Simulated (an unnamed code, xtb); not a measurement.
One start relaxed at several levels (xtb for GFN2-xTB, else the unnamed code in def2-TZVP; correlated levels with the program's default frozen cores; the unnamed code runs restricted): [C2H7O]+ (intended: SMILES CC[OH2+]), reference geometry (rough xTB geometry).

```xyz
10

C     -0.4167     0.7948    -0.5553
C      0.5932    -0.2579    -0.1794
O      0.1586    -1.0315     1.0129
H     -0.0488     1.3391    -1.4203
H     -1.3730     0.3560    -0.8301
H     -0.5662     1.5171     0.2449
H      1.5593     0.1734     0.0884
H      0.7362    -0.9961    -0.9695
H     -0.7032    -1.4686     0.8275
H      0.0607    -0.4264     1.7809
```
Charge +1, spin multiplicity 1.

MP2 started from a stationary point reached with PBE0-D3(BJ)/def2-TZVP. Bonds are judged by distance (1.2 times the sum of covalent radii, 1.32 for bridging hydrogen, 1.5 where pieces are held stiffly; atoms across a flat four-ring of two O, N, S or halogen bridges, and doubly bridged s-block atoms, are not joined).

| level | first stationary point | lowering from it (kcal/mol) | final structure | point group | C–C bonds (Å) | C–O bonds (Å) | C–H bonds (Å) | lowest mode (cm⁻¹) | rough cost (core-s, shared machine) |
|---|---|---|---|---|---|---|---|---|---|
| GFN2-xTB | minimum | 0.0 | same bonds | Cs | 1.507 | 1.487 | 1.087 to 1.091 | 222 | - |
| PBE0-D3(BJ) | minimum | 0.0 | same bonds | Cs | 1.491 | 1.535 | 1.088 to 1.094 | 182 | 100 |
| MP2 | minimum | 0.0 | same bonds | Cs | … | … | … | … | 300 (from a pre-relaxed start) |

### Question
Estimate the withheld MP2 entries.

### Answer

- MP2, C–C bonds (Å): 1.496
- MP2, C–O bonds (Å): 1.536
- MP2, C–H bonds (Å): 1.087 to 1.093
- MP2, lowest mode (cm⁻¹): 184

PBE0-D3(BJ): Another start of this set ends 0.21 kcal/mol lower at this level (same bonds; that end against this one: another conformation, C–C–O–H torsions 50/177° against 62/63°; C1).
MP2: Another start of this set ends 0.33 kcal/mol lower at this level (same bonds; that end against this one: another conformation, C–C–O–H torsions 51/176° against 62°; C1).
